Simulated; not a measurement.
At V, 81 electrons, occupied as [Hg] 6p1.

All-electron calculation, scalar-relativistic Kohn-Sham, r2SCAN, spin-unpolarised, spherical densities, finite nucleus; meta-GGA in the generalised Kohn-Sham scheme; Fermi nuclear charge, rms radius 5.5391 fm. Program: a radial shooting solver on a logarithmic mesh with Libxc functionals.

Energy parts (Ry):
part                        energy
total                  -45718.3791
kinetic                 52198.6181
electron-nucleus      -114275.8664
Hartree                 17179.5796
exchange-correlation     -820.7104

Orbitals (lengths in bohr, moments of r in powers of bohr):
| orbital | occ. | eigenvalue (Ry) | <r^4> | <1/r> | <r> |
|---|---|---|---|---|---|
| 1s | 2 | -7056.971 | 2.957e-07 | 107.2 | 0.01529 |
| 2s | 2 | -1284.333 | 0.00004199 | 25.23 | 0.06430 |
| 2p | 6 | -1092.926 | 0.00003574 | 21.86 | 0.05883 |
| 3s | 2 | -316.6742 | 0.001493 | 9.353 | 0.1658 |
| 3p | 6 | -262.1483 | 0.001697 | 8.382 | 0.1684 |
| 3d | 10 | -208.8804 | 0.001307 | 7.832 | 0.1529 |
| 4s | 2 | -77.53491 | 0.03176 | 4.038 | 0.3632 |
| 4p | 6 | -59.60459 | 0.04290 | 3.615 | 0.3880 |
| 4d | 10 | -39.51254 | 0.05645 | 3.256 | 0.4062 |
| 4f | 14 | -17.57279 | 0.08094 | 2.882 | 0.4177 |
| 5s | 2 | -17.05173 | 0.6965 | 1.734 | 0.7908 |
| 5p | 6 | -11.88502 | 1.183 | 1.496 | 0.8950 |
| 5d | 10 | -6.05345 | 3.101 | 1.183 | 1.107 |
| 6s | 2 | -4.27729 | 19.05 | 0.7151 | 1.814 |
| 6p | 1 | -3.07520 | 38.68 | 0.5906 | 2.162 |

The highest occupied level is 6p at -41.840 eV. The electron density at the nucleus is 3.806e+06 e/bohr^3 (large components only). Summed over all electrons, <r^2> = 40.05 bohr^2, which gives a Langevin (diamagnetic) susceptibility term of -31.7 x 10^-6 cm^3/mol. The density falls to 0.001 e/bohr^3 at r = 3.47 bohr.

Time and hardware: the run behind this took 0.12 s (wall time) on one thread (processor not recorded).
